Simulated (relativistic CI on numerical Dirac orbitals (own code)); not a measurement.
Ts CIV: q coefficients and field-shift factors

Computed by Dirac-Coulomb-Breit CI, KLI orbitals optimised for each configuration, derivatives by finite differences, unscaled Slater integrals, QED left out (own radial code, finite nucleus).

CI space (outside the closed core [Ne]): 3s²3p², 3s²3p3d, 3s3p³, 3s²3d², 3p⁴, 3s3p²3d, 3p²3d², 3s3p3d². Levels of other configurations are missing.

With x = (α/α₀)² − 1 an excitation energy changes as ω = ω₀ + qx; K = 2q/ω₀ is the relative enhancement. Terms are leading LS components, so labels can repeat. The field-shift factor is F = δν/δ⟨r²⟩ for the transition from the lowest level.

Lowest level 3s²3p² ³P0.

```
       Level  ω₀ (cm⁻¹)   q (cm⁻¹)     K  F (GHz/fm²)
  3s²3p² ³P1   31220337  6.044e+07  3.87      -164000
  3s²3p² ¹D2   31322306  6.035e+07  3.85      -164000
  3s3p³ ³P°2   34057658  5.897e+07  3.46      -601000
  3s3p³ ¹P°1   34369889  5.941e+07  3.46      -486000
3s²3p3d ³F°2   34436357  6.063e+07  3.52      -173000
3s²3p3d ³D°1   35272311  6.041e+07  3.43      -289000
 3s3p²3d ³D1   37359131  5.927e+07  3.17      -611000
 3s3p²3d ³D2   37481467  5.931e+07  3.16      -611000
3s²3p3d ³P°2   40090896  6.652e+07  3.32      -161000
3s²3p3d ³F°3   40136619  6.653e+07  3.31      -160000
 3s3p²3d ³D3   42938925  6.503e+07  3.03      -609000
 3s3p²3d ³D2   43177531  6.515e+07  3.02      -610000
  3s²3p² ³P2   62732345  1.211e+08  3.86      -334000
  3s²3p² ¹S0   63031001  1.212e+08  3.84      -334000
  3s3p³ ³D°2   65110637  1.196e+08  3.67      -754000
  3s3p³ ³D°3   65405065  1.195e+08  3.65      -761000
  3s3p³ ³P°0   65521462  1.198e+08  3.66      -690000
  3s3p³ ¹D°2   65724778  1.201e+08  3.66      -614000
  3s3p³ ³P°1   65778815    1.2e+08  3.65      -652000
  3s3p³ ³P°1   65972109  1.195e+08  3.62      -774000
3s²3p3d ³F°3   66308819  1.215e+08  3.66      -342000
3s²3p3d ³P°1   66480579   1.21e+08  3.64      -455000
3s²3p3d ³P°0   66487081  1.212e+08  3.65      -414000
```

At this charge energies of transitions that change n are usually good to better than 1 %, and those within a shell (Δn = 0) to a few per cent.
